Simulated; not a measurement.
Relaxations of different proposals for one formula. F3H5Si3. Multiplicity 1 throughout.

Method: PBE0/def2-TZVP, restricted.

```json
[
 {"": "A", "start": "F[SiH2][SiH](F)[SiH2]F", "first stationary point": "minimum", "final structure": "same bonds", "point group": "Cs", "ΔE (kcal/mol)": "10.7"},
 {"": "B", "start": "F[SiH2][SiH2][SiH](F)F", "first stationary point": "minimum", "final structure": "same bonds", "point group": "C1", "ΔE (kcal/mol)": "0.0"},
 {"": "C", "start": "F[SiH](F)[Si@H](F)[SiH3]", "first stationary point": "minimum", "final structure": "same bonds", "point group": "C1", "ΔE (kcal/mol)": "3.1"},
 {"": "D", "start": "F[SiH2][Si](F)(F)[SiH3]", "first stationary point": "minimum", "final structure": "same bonds", "point group": "C1", "ΔE (kcal/mol)": "4.3"}
]
```

ΔE is the electronic energy of the final structure above the lowest one found. Bonds are judged by distance (1.2 times the sum of covalent radii, 1.32 for bridging hydrogen, 1.5 where pieces are held stiffly; atoms across a flat four-ring of two O, N, S or halogen bridges, and doubly bridged s-block atoms, are not joined). These are local relaxations, not a global search. Each isomer stands in the conformation that its start led to.
